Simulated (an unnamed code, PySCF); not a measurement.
C3H10Si3, SMILES C[SiH2][SiH2]C#C[SiH3].

Coordinates come from a PBE0-D3(BJ)/def2-SVP optimisation. The structure was generated by enumeration, and PubChem lists no compound with its InChIKey, so it may never have been made. The values are those of a single conformer.

Vertical ionisation energy (IE) and electron affinity (EA) in eV. Rows of orbital energies are one-electron estimates. Where ΔSCF, EOM or ADC give a negative EA the extra electron is unbound and the value depends on the basis.

```tsv
level	IE	EA
−ε(HOMO), −ε(LUMO), B3LYP/def2-TZVP (PySCF)	7.42	0.91
−ε(HOMO), −ε(LUMO), PBE/def2-TZVP (PySCF)	6.53	1.63
ΔSCF, CAM-B3LYP/def2-SVPD (unnamed code), final states of multiplicity 2 and 2	9.50	-0.92
ΔSCF, PBE/def2-SVPD (unnamed code), final states of multiplicity 2 and 2	8.97	-0.54
```

Question: What vertical singlet–triplet gap does ΔSCF give with CAM-B3LYP/def2-SVPD (unnamed code) and with PBE/def2-SVPD (unnamed code)? (An estimate is asked for; the answer gives what the named calculation found.)

Answer: 4.73 and 4.49 eV (triplet above singlet where positive).
